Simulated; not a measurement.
Nudged elastic band run: CH$_{5}$Cl$_{2}$Ga

The input (input.yaml):

```yaml
crystal:
  periodic: [false, false, false]
  atoms:
    - { symbol: Ga, position_ang: [0.020195, 0.073631, 0.37849] }
    - { symbol: C, position_ang: [0.022674, 0.357369, 2.297493] }
    - { symbol: H, position_ang: [-0.914543, -0.010155, 2.739184] }
    - { symbol: H, position_ang: [0.881177, -0.152357, 2.757848] }
    - { symbol: H, position_ang: [0.106735, 1.436473, 2.500209] }
    - { symbol: Cl, position_ang: [1.826147, -0.142178, -0.770176] }
    - { symbol: Cl, position_ang: [-1.774271, 0.144528, -0.810211] }
    - { symbol: H, position_ang: [-0.659384, -2.380886, 0.519266] }
    - { symbol: H, position_ang: [0.06097, -2.485526, 0.742398] }
basis:
  gaussian: { orbitals: def2-SVP }
hamiltonian:
  xc: r2scan
neb:
  order_check: false
  images: 9
  f_tol: 0.05
  max_iterations: 60
  final_atoms:
    - { symbol: Ga, position_ang: [-0.10162743, -0.75228313, -0.46179556] }
    - { symbol: C, position_ang: [-9.019e-05, -0.16996134, 2.50995615] }
    - { symbol: H, position_ang: [-0.93722619, 0.39978361, 2.50286869] }
    - { symbol: H, position_ang: [0.435884, -0.17171412, 3.51839464] }
    - { symbol: H, position_ang: [0.72646474, 0.29996688, 1.82912926] }
    - { symbol: Cl, position_ang: [1.6377161, 0.39754624, -0.97169133] }
    - { symbol: Cl, position_ang: [-1.94862117, 0.33041504, -0.55339465] }
    - { symbol: H, position_ang: [-0.04463277, -2.27757892, -0.24614161] }
    - { symbol: H, position_ang: [-0.19816711, -1.21527525, 2.22717542] }
  initial_path:
    images:
      - { positions_ang: [[0.020195, 0.073631, 0.37849], [0.022674, 0.357369, 2.297493], [-0.914543, -0.010155, 2.739184], [0.881177, -0.152357, 2.757848], [0.106735, 1.436473, 2.500209], [1.826147, -0.142178, -0.770176], [-1.774271, 0.144528, -0.810211], [-0.659384, -2.380886, 0.519266], [0.06097, -2.485526, 0.742398]] }
      - { positions_ang: [[0.0159298, 0.04861086, 0.29989067], [0.01947662, 0.29615238, 2.30063706], [-0.93044233, -0.05479321, 2.73134764], [0.85893557, -0.25165375, 2.74876224], [0.13496013, 1.36619099, 2.52769335], [1.84788586, -0.1369881, -0.84399027], [-1.80834068, 0.09852291, -0.8736836], [-0.57797227, -2.26074883, 0.54599846], [0.00926729, -2.26439426, 0.91784546]] }
      - { positions_ang: [[0.0116646, 0.02359072, 0.22129133], [0.01627924, 0.23493577, 2.30378111], [-0.94634165, -0.09943142, 2.72351129], [0.83669414, -0.35095049, 2.73967647], [0.16318526, 1.29590898, 2.55517771], [1.86962473, -0.13179819, -0.91780454], [-1.84241036, 0.05251781, -0.93715621], [-0.49656054, -2.14061165, 0.57273091], [-0.04243542, -2.04326251, 1.09329293]] }
      - { positions_ang: [[0.00739941, -0.00142943, 0.142692], [0.01308187, 0.17371915, 2.30692517], [-0.96224098, -0.14406964, 2.71567493], [0.81445271, -0.45024724, 2.73059071], [0.19141039, 1.22562697, 2.58266206], [1.89136359, -0.12660829, -0.99161881], [-1.87648005, 0.00651272, -1.00062881], [-0.41514881, -2.02047448, 0.59946337], [-0.09413813, -1.82213077, 1.26874039]] }
      - { positions_ang: [[0.00313421, -0.02644957, 0.06409266], [0.00988449, 0.11250254, 2.31006922], [-0.9781403, -0.18870785, 2.70783857], [0.79221128, -0.54954398, 2.72150494], [0.21963551, 1.15534496, 2.61014642], [1.91310245, -0.12141838, -1.06543307], [-1.91054973, -0.03949238, -1.06410141], [-0.33373708, -1.90033731, 0.62619582], [-0.14584084, -1.60099902, 1.44418785]] }
      - { positions_ang: [[-0.00113099, -0.05146971, -0.01450667], [0.00668711, 0.05128592, 2.31321328], [-0.99403963, -0.23334606, 2.70000221], [0.76996985, -0.64884073, 2.71241918], [0.24786064, 1.08506295, 2.63763077], [1.93484131, -0.11622848, -1.13924734], [-1.94461941, -0.08549747, -1.12757402], [-0.25232535, -1.78020014, 0.65292828], [-0.19754355, -1.37986728, 1.61963532]] }
      - { positions_ang: [[-0.02123028, -0.1916324, -0.10396445], [0.00533165, 0.00703647, 2.35256185], [-0.98267694, -0.10672013, 2.66057551], [0.70315268, -0.55341541, 2.87361427], [0.34358146, 0.92804374, 2.47593047], [1.87541627, -0.01347354, -1.10573614], [-1.94541976, -0.00231497, -1.01273814], [-0.21078683, -1.87967589, 0.4731143], [-0.19766826, -1.34694887, 1.74114334]] }
      - { positions_ang: [[-0.04132957, -0.33179508, -0.19342223], [0.00397619, -0.03721299, 2.39191043], [-0.97131425, 0.0199058, 2.6211488], [0.63633551, -0.45799008, 3.03480936], [0.43930228, 0.77102452, 2.31423017], [1.81599123, 0.08928141, -1.07222494], [-1.94622011, 0.08086753, -0.89790227], [-0.16924832, -1.97915165, 0.29330032], [-0.19779297, -1.31403047, 1.86265136]] }
      - { positions_ang: [[-0.06142885, -0.47195776, -0.28288], [0.00262073, -0.08146244, 2.431259], [-0.95995156, 0.14653174, 2.5817221], [0.56951834, -0.36256476, 3.19600445], [0.5350231, 0.61400531, 2.15252986], [1.75656619, 0.19203635, -1.03871374], [-1.94702046, 0.16405004, -0.7830664], [-0.1277098, -2.07862741, 0.11348634], [-0.19791768, -1.28111206, 1.98415938]] }
      - { positions_ang: [[-0.08152814, -0.61212045, -0.37233778], [0.00126527, -0.12571189, 2.47060757], [-0.94858888, 0.27315767, 2.5422954], [0.50270117, -0.26713944, 3.35719955], [0.63074392, 0.45698609, 1.99082956], [1.69714115, 0.2947913, -1.00520253], [-1.94782082, 0.24723254, -0.66823053], [-0.08617128, -2.17810316, -0.06632763], [-0.1980424, -1.24819366, 2.1056674]] }
      - { positions_ang: [[-0.10162743, -0.75228313, -0.46179556], [-9.019e-05, -0.16996134, 2.50995615], [-0.93722619, 0.39978361, 2.50286869], [0.435884, -0.17171412, 3.51839464], [0.72646474, 0.29996688, 1.82912926], [1.6377161, 0.39754624, -0.97169133], [-1.94862117, 0.33041504, -0.55339465], [-0.04463277, -2.27757892, -0.24614161], [-0.19816711, -1.21527525, 2.22717542]] }
```

Launched with:

```bash
$ dft run input.yaml --threads 4 --pin off --max-ram 5120MiB --backend cpu --events-out ev --progress --plain --runs-dir out
```

Output, in part (warnings, iteration lines, the closing report on the highest movable image, with atoms numbered from 0):

```
NEB end point (image 0): max|allowed force component| = 2.189e-3 eV/Å (the criterion of neb.relax_end_points is 1.000e-2)
NEB end point (image 10): max|allowed force component| = 1.400e-2 eV/Å (the criterion of neb.relax_end_points is 1.000e-2)
NEB iter   1: max|band force component| = 1.066e1 eV/Å  barrier→ = 3.6965 eV  barrier← = 4.0435 eV  Δτ_max = 0.2000 Å  (313 SCF iters)
NEB iter   2: max|band force component| = 3.385e0 eV/Å  barrier→ = 2.1262 eV  barrier← = 2.4732 eV  Δτ_max = 0.2000 Å  (289 SCF iters)
NEB iter   3: max|band force component| = 1.384e0 eV/Å  barrier→ = 1.5562 eV  barrier← = 1.9032 eV  Δτ_max = 0.2000 Å  (275 SCF iters)
NEB iter   4: max|band force component| = 1.120e0 eV/Å  barrier→ = 1.7328 eV  barrier← = 2.0797 eV  Δτ_max = 0.0826 Å  (274 SCF iters)
NEB iter   5: max|band force component| = 5.006e-1 eV/Å  barrier→ = 1.7443 eV  barrier← = 2.0913 eV  CI = image 5  Δτ_max = 0.0793 Å  (264 SCF iters)
NEB iter   6: max|band force component| = 1.487e-1 eV/Å  barrier→ = 1.7270 eV  barrier← = 2.0740 eV  CI = image 5  Δτ_max = 0.0730 Å  (265 SCF iters)
NEB iter   7: max|band force component| = 1.196e-1 eV/Å  barrier→ = 1.7237 eV  barrier← = 2.0707 eV  CI = image 5  Δτ_max = 0.0389 Å  (269 SCF iters)
NEB iter   8: max|band force component| = 6.950e-2 eV/Å  barrier→ = 1.7216 eV  barrier← = 2.0686 eV  CI = image 5  Δτ_max = 0.0172 Å  (263 SCF iters)
NEB iter   9: max|band force component| = 3.429e-2 eV/Å  barrier→ = 1.7209 eV  barrier← = 2.0679 eV  CI = image 5  Δτ_max = 0.0503 Å  (250 SCF iters)
NEB iter  10: max|band force component| = 2.866e-1 eV/Å  barrier→ = 1.7195 eV  barrier← = 2.0665 eV  CI = image 5  Δτ_max = 0.1053 Å  (29 SCF iters)
NEB iter  11: max|band force component| = 5.280e-2 eV/Å  barrier→ = 1.7180 eV  barrier← = 2.0650 eV  CI = image 5  Δτ_max = 0.1420 Å  (260 SCF iters)
NEB iter  12: max|band force component| = 6.299e-2 eV/Å  barrier→ = 1.7166 eV  barrier← = 2.0636 eV  CI = image 5  Δτ_max = 0.0685 Å  (262 SCF iters)
NEB iter  13: max|band force component| = 5.797e-2 eV/Å  barrier→ = 1.7154 eV  barrier← = 2.0624 eV  CI = image 5  Δτ_max = 0.0679 Å  (264 SCF iters)
NEB iter  14: max|band force component| = 3.817e-2 eV/Å  barrier→ = 1.7145 eV  barrier← = 2.0615 eV  CI = image 5  Δτ_max = 0.0347 Å  (264 SCF iters)
NEB iter  15: max|band force component| = 2.296e-1 eV/Å  barrier→ = 1.7139 eV  barrier← = 2.0609 eV  CI = image 5  Δτ_max = 0.0703 Å  (30 SCF iters)
NEB iter  16: max|band force component| = 4.065e-2 eV/Å  barrier→ = 1.7135 eV  barrier← = 2.0605 eV  CI = image 5  Δτ_max = 0.0275 Å  (257 SCF iters)
NEB iter  17: max|band force component| = 2.002e-1 eV/Å  barrier→ = 1.7130 eV  barrier← = 2.0600 eV  CI = image 5  Δτ_max = 0.0764 Å  (30 SCF iters)
NEB iter  18: max|band force component| = 5.190e-2 eV/Å  barrier→ = 1.7127 eV  barrier← = 2.0597 eV  CI = image 5  Δτ_max = 0.0394 Å  (263 SCF iters)
NEB iter  19: max|band force component| = 5.021e-2 eV/Å  barrier→ = 1.7126 eV  barrier← = 2.0596 eV  CI = image 5  Δτ_max = 0.0491 Å  (269 SCF iters)
NEB iter  20: max|band force component| = 3.882e-2 eV/Å  barrier→ = 1.7124 eV  barrier← = 2.0594 eV  CI = image 5  Δτ_max = 0.0000 Å  (523 SCF iters)
Total energy: -78525.08902390 eV, -2885.7437954114 hartree
Atom 0 at    -0.094153    -0.388941     0.096442 Å, force    -0.002010     0.000804     0.000905 eV/Å
Atom 1 at    -0.034603    -0.026301     2.192018 Å, force     0.005651    -0.001025    -0.004047 eV/Å
Atom 2 at    -1.025703     0.397423     2.411069 Å, force    -0.001789     0.003348     0.002067 eV/Å
Atom 3 at     0.195573    -0.750005     2.996780 Å, force    -0.004499    -0.000597     0.001339 eV/Å
Atom 4 at     0.752790     0.742153     2.242732 Å, force    -0.001302    -0.002614    -0.000445 eV/Å
Atom 5 at     1.680498     0.288157    -0.890583 Å, force    -0.000381     0.000262     0.000125 eV/Å
Atom 6 at    -2.040897    -0.033301    -0.717907 Å, force    -0.000350    -0.000350    -0.000142 eV/Å
Atom 7 at     0.077283    -2.048030     0.582364 Å, force     0.000512    -0.000459     0.000151 eV/Å
Atom 8 at     0.058911    -1.340256     1.441587 Å, force     0.004169     0.000631     0.000046 eV/Å
Dipole moment:     0.046465    -0.139978     0.659877 e Å
```

It converged. The band force fell under the threshold earlier too, but the program's further tests of the path sent the band on. Beside the main top the profile has a ripple of under 15 meV (maxima at images 1, 5), which may be a very shallow well or noise. Neighbouring images differ by up to 1.4 eV, so the band resolves the path poorly. A vibrational analysis at the climbing image gives one clearly imaginary mode, 1497i cm⁻¹: a first-order saddle point. The orbitals stay closed-shell, which can raise the energy where a bond breaks towards radicals; this wasn't checked here.

Final band (atoms are numbered from 1 in the order of the input):

```tsv
image	path coordinate (Å)	energy (kcal/mol)	Ga1–C2 (Å)	H8–H9 (Å)	Ga1–H8 (Å)
0	0.00	0.0	1.94	0.76	2.55
1	0.85	0.4	1.94	0.76	2.60
2	1.69	0.1	1.94	0.76	2.57
3	2.53	0.7	1.94	0.76	2.57
4	3.37	6.7	1.96	0.77	2.21
5	4.21	39.5	2.13	1.11	1.74
6	4.65	17.0	2.35	1.52	1.60
7	5.09	-1.4	2.67	1.87	1.55
8	5.53	-6.8	2.90	2.25	1.54
9	5.97	-7.9	3.02	2.57	1.54
10	6.41	-8.0	3.03	2.70	1.54
```

Run time: 5.9 min on 4 threads of Arm Neoverse V1 (shared host), peak memory 0.22 GiB.
